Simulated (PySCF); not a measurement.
Electrostatic solvation of a mixed set.

Computed with PySCF at PBE0/pcSseg-1, non-relativistic, each on one gas-phase PBE0-D3(BJ)/def2-SVP geometry that isn't relaxed in the solvent. The solvent is an IEF-PCM continuum (van der Waals radii × 1.2). Only the electrostatic response of the medium enters. Spin–orbit coupling is left out although an atom past zinc is present.

Question: Order them by E(solvent) − E(gas) in benzene (ε = 2.271), most negative first (kJ/mol).
A. `[OH:1][B:2]([OH:3])[C:4]1=[CH:5][CH:6]=[CH:7][CH2:8]1` with H–O1–B2–O3 179°, O1–B2–O3–H 0°
B. `[CH2:1]=[C:2]([CH3:3])[CH2:4][O:5][GeH2:6][O:7][CH3:8]` with C1–C2–C4–O5 -2°, C2–C4–O5–Ge6 -97°, C4–O5–Ge6–O7 80°, O5–Ge6–O7–C8 -81°
C. `CC#CB1OCCO1`
D. `[CH3:1][C:2]1=[CH:3][C:4]/1=[CH:5]/[B:6]([OH:7])[OH:8]` with C5–B6–O7–H 0°, C5–B6–O8–H 180°

Answer: D (-15.8), A (-14.4), C (-13.3), B (-8.7).

```tsv
SMILES	charge	ΔE (kJ/mol)	polarisation term (kJ/mol)	HOMO shift (eV)	dipole gas (D)	dipole solvent (D)	atoms
CC1=CC/1=C/B(O)O	0	-15.8	-16.5	-0.07	2.13	2.45	15
OB(O)C1=CC=CC1	0	-14.4	-14.9	+0.01	0.99	1.13	15
CC#CB1OCCO1	0	-13.3	-14.4	-0.13	0.77	0.81	15
C=C(C)C[O][GeH2][O]C	0	-8.7	-9.3	+0.03	2.32	2.69	20
```

The polarisation term is half the interaction of the solute with the induced surface charges.

Cost: 8 timed runs behind this (PBE0/pcSseg-1 NMR shielding; inputs of 15 to 20 atoms) took 27 to 51 s of wall time each (median 37 s), on one thread of various AMD EPYC, Arm Neoverse and Intel Xeon processors. The hosts were shared, so the times are rough.
